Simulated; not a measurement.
Starting geometry of a relaxation: Cl2H2O2Si2 (intended: SMILES Cl[Si@H]1O[Si@H](Cl)O1), unrefined distance-geometry conformer 4.

```xyz
8

Cl     2.2546     1.3347    -1.5972
Si     0.5194     0.8969    -0.5492
O     -0.3302    -0.5012    -1.0975
Si    -0.4667    -0.9738     0.5348
Cl    -2.2002    -0.3819     1.5108
O      0.8829     0.0321     0.8967
H     -0.4293     1.9945    -0.3842
H     -0.2305    -2.4014     0.6858
```
Charge 0, spin multiplicity 1.

Problem. What does the optimisation end at, by PBE0/def2-TZVP, restricted?

Solution. After 8 energy evaluations the energy has fallen by 13.2 kcal/mol and the intended bonds are there. The end point (C2h): minimum.

Final geometry:
```xyz
8

Cl     2.2218     0.8964    -1.5638
Si     0.4793     0.9335    -0.5341
O     -0.5892    -0.2627    -0.9878
Si    -0.4792    -0.9336     0.5341
Cl    -2.2218    -0.8962     1.5637
O      0.5893     0.2626     0.9877
H     -0.0548     2.3004    -0.5789
H      0.0547    -2.3005     0.5791
```

Bonds are judged by distance (1.2 times the sum of covalent radii, 1.32 for bridging hydrogen, 1.5 where pieces are held stiffly; atoms across a flat four-ring of two O, N, S or halogen bridges, and doubly bridged s-block atoms, are not joined).
